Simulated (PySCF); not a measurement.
ClF, charge +1, doublet, geometry from GFN2-xTB (a state made from the parent by changing its charge; the spin is typed, not shown lowest).

Here is a job for PySCF.
```python
from pyscf import gto, scf, cc

mol = gto.M(
    atom='''
F    -0.000000   -0.000000   -1.046101
Cl    0.000000    0.000000    0.553818
''',
    basis='sto-3g',
    charge=1,
    spin=1,
    verbose=4,
)

mf = scf.UHF(mol)
mf.kernel()

mycc = cc.CCSD(mf)
mycc.diis_space = 3
mycc.kernel()
et = mycc.ccsd_t()
print('E(CCSD(T)) = %.10f' % (mycc.e_tot + et))
```

**Question.** What does this run give for the SCF-reference HOMO energy, total energy, number of basis functions, coupled-cluster correlation energy (without the perturbative part), SCF-reference Mulliken (on the basis functions themselves) charges in atom order, nuclear repulsion energy?

**Answer.** 
```json
{
  "SCF-reference HOMO energy": "-22.87 eV",
  "total_energy": "-552.202867 Ha",
  "number_of_basis_functions": "14",
  "coupled-cluster correlation energy (without the perturbative part)": "-0.0897 Eh",
  "SCF-reference Mulliken (on the basis functions themselves) charges in atom order": "F1 0.27, Cl2 0.73",
  "nuclear_repulsion_energy": "50.6051 Eh"
}
```

These values belong to the state on which the SCF converged, which isn't shown to be the lowest.
